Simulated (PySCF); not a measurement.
Lowest triplet excitation (TDA) (eV) of eight boron compounds: TDA-PBE beside TDA-B3LYP, computed with PySCF for isolated molecules in the bases named; differences from unrounded values. The eight are the first of their class met in an unordered collection, after screening for sound electronic states; none was chosen by its value. Each molecule has one DFT geometry for both levels.

| molecule | basis | TDA-B3LYP | TDA-PBE | difference |
|---|---|---|---|---|
| C3H7BN2, SMILES B1(N)NCC1=C | def2-SVPD | 3.95 | 3.97 | 0.02 |
| dimethylboranyl formate (C3H7BO2), SMILES CB(C)OC=O | def2-SVPD | 4.72 | 4.37 | -0.35 |
| B(F)(Me)2(NH3) (C₂H₉BFN), SMILES B(C)(F)C.N (of its parts, which are bonded in the computed structure), neutral, multiplicity 1 | def2-SVPD | 5.79 | 4.99 | -0.80 |
| C4H5BO, SMILES C#CB1COC1 | def2-SVPD | 3.65 | 2.72 | -0.93 |
| C4H6BF, SMILES B(F)(CC)C#C | def2-SVPD | 4.40 | 4.32 | -0.09 |
| C₃H₉BFN, SMILES CCNB(C)F | def2-SVPD | 6.33 | 5.89 | -0.44 |
| B(Cl)2(Et) (C₂H₅BCl₂), SMILES CCB(Cl)Cl | def2-SVPD | 5.54 | 5.08 | -0.46 |
| C₄H₄BFO, SMILES C#CB(F)C(C)=O | def2-SVPD | 3.14 | 2.65 | -0.49 |

TDA-PBE lies below TDA-B3LYP in 7 and above it in 1 of the eight; the mean signed difference is -0.44 and the largest -0.93 eV.
